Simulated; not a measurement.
Lu, charge +1, triplet (a state made from the parent by changing its charge; the spin is typed, not shown lowest) (core potentials on Lu); R2SCAN/def2-SV(P) run with an electronic-structure code.

Input for the program:
Input:
```yaml
crystal:
  periodic: [false, false, false]
  atoms:
    - {symbol: Lu, position_ang: [0.00000000, 0.00000000, 0.00000000]}
basis:
  gaussian:
    orbitals: def2-SV_P_.json
hamiltonian:
  xc: r2scan
total_charge: 1
magnetization: {spin_polarized: false, initial_magnetization: 2}
```
The basis file holds def2-SV(P) in the JSON format of the Basis Set Exchange.

Problem. What does the program print? Leave out banner, timings and long lists.

Solution. 
```
Functional definition: r2SCAN
676 factors; their error is unknown
mean field evaluation 1: about -33612.1586 eV, gradient 2.7e1 eV
mean field evaluation 2: about -33611.6724 eV, gradient 4.9e1 eV
mean field evaluation 4: about -33612.4580 eV, gradient 5.3e0 eV
mean field evaluation 8: about -33612.4733 eV, gradient 5.0e0 eV
mean field evaluation 16: about -33612.5101 eV, gradient 3.4e-3 eV
mean field evaluation 32: about -33612.5135 eV, gradient 1.3e-1 eV
mean field evaluation 64: about -33612.5102 eV, gradient 2.3e-6 eV
mean field evaluation 96: about -33612.5101 eV, gradient 2.0e-6 eV
mean field evaluation 128: about -33612.5102 eV, gradient 1.2e-4 eV
mean field evaluation 160: about -33612.5102 eV, gradient 2.2e-4 eV
mean field evaluation 192: about -33612.5092 eV, gradient 1.3e-1 eV
mean field evaluation 224: about -33612.5083 eV, gradient 7.9e-2 eV
mean field -33612.51019631 eV, -1235.2369663366 hartree, gradient 2.9e-6 eV, S^2 2.000000; 23 other end points of the search recorded, 0 dependent functions left out
reference -33612.51021175 eV, -1235.2369669039 hartree; 22, 20 occupied and 50, 52 virtual orbitals, 676 factors
Total energy: -33612.51021175 eV, -1235.2369669039 hartree
```
